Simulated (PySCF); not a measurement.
Bonds: Cu1-C2 1.791 Å, Cu1-N4 1.785 Å, C2-O3 1.135 Å. N4 carries H5, H6.

Level of theory: PBE0-D3(BJ)/def2-SVP geometry, B3LYP/pcSseg-1 (pcSseg-2 on Cu) with gauge-including orbitals, in PySCF 2.14 (non-relativistic, gas phase, one averaged value for each set of equivalent atoms, one computed conformer).

References, each an isolated molecule treated in the same way: $^{13}$C (179.24 ppm), $^{1}$H (31.38 ppm) vs TMS; H2O for $^{17}$O (334.04 ppm); NH3 for $^{15}$N (263.54 ppm).

```tsv
atoms	nucleus	count	δ (ppm)
O3	$^{17}$O	1	?
H5/H6	$^{1}$H	2	?
N4	$^{15}$N	1	22.4
C2	$^{13}$C	1	190.6
```

**Question.** Complete the table.

**Answer.** 
- H5/H6: 0.35 ppm, hydrogen on a nitrogen bonded to Cu
- O3: 405.5 ppm, oxygen bonded to C

OH and NH positions are those of a molecule without intermolecular hydrogen bonds; in solution they move with solvent, concentration and temperature, and exchange usually removes their couplings. Shifts are as computed, not scaled to solution data. Of 1211 compounds with measured shifts, 218 miss one by over three times the rms of a fit or turn the order of signals round; such compounds aren't used in these exercises. Unscaled 17O shifts of doubly bonded oxygen tend to come out too high, by tens of ppm or more. Experimental scales use liquid or dissolved standards, which lie at an offset from isolated NH3 (liquid NH3: subtract about 20 ppm) and H2O (liquid H2O: subtract about 36 ppm).

Timing: the B3LYP/pcSseg-1 Cu:pcSseg-2 NMR shielding run behind this (6 atoms in its input) took 6 s of wall time on one thread (processor not recorded).
